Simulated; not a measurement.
Task: Charge is removed step by step from the 1s1/2 level of Li, starting from [He] 2s1. Calculated with a radial shooting solver on a logarithmic mesh with Libxc functionals: Dirac Kohn-Sham, LDA (Slater exchange, Perdew-Wang correlation), spin-unpolarised, spherical densities, finite nucleus; Fermi nuclear charge, rms radius 2.444 fm. At the starting occupation the eigenvalue is -51.113 eV. Estimate the energy to remove one whole electron from this level, the eigenvalue at the end, and how far E(n) bends from a straight line.

Result: Delta-SCF 67.389 eV; final eigenvalue -84.657 eV; the deviation from the straight line is -4.206 eV at 0.5 electron removed, the largest on the grid computed. Slater's transition state (half an electron removed) gives 67.140 eV. Integrating minus the eigenvalue over the occupation (Janak's theorem) gives 67.389 eV. The mean slope of the eigenvalue, de/dn, is 33.5 eV per electron.

Cost: 9 timed runs behind this took 0.02 s of wall time each, on one thread (processor not recorded).
